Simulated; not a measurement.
Consider the cleavage of the Si–Si bond: `F[CH]([AlH2])[SiH2][SiH3]` + `[SiH3]C[SeH]` → `[SiH3]C[Se][SiH3]` + `F[CH]([AlH2])[SiH3]`.

Calculated with an electronic-structure code (gas phase, PBE0-D4/def2-TZVP geometries, no zero-point term in ΔE). CBS: MP2 limit from def2 TZ/QZ plus the TZ coupled-cluster correction, frozen cores. DFT in def2-TZVPP. For Se outer-core shells are correlated without core-valence functions, which leaves a few kJ/mol of doubt a bond. Scalar relativity is left out up to krypton. One conformer a species, not always the lowest.

CCSD(T)/CBS gives -56.9 kJ/mol.

Another level gave -52.2 kJ/mol. Which?
A. PBE0-D4/def2-TZVPP
B. ωB97X-V/def2-TZVPP
C. PBE/def2-TZVPP
D. SCS-MP2/def2-TZVPP

B. ωB97X-V -52.2, PBE0-D4 -48.0, PBE -43.4, SCS-MP2/def2-TZVPP -62.4 kJ/mol.

Largest T1 diagnostic among the species: 0.013.

From PBE to PBE0 (25 % exact exchange), in def2-TZVPP and without D4, ΔE moves by −4.1 kJ/mol.

CCSD(T)/CBS has its own doubt, a few kJ/mol and more with outer-core shells, so smaller differences from it don't rank the levels.

Wall-clock times of runs on species here (9 to 13 atoms): PBE0-D4/def2-TZVPP single point (4 runs), 3.9 to 4.5 s each on 2 to 4 threads; PBE0-D4/def2-TZVP vibrational analysis (2 runs), 2.4 to 3 min each on 2 threads. They ran on various AMD EPYC and Arm Neoverse processors. The hosts were shared, and the program was a development build.
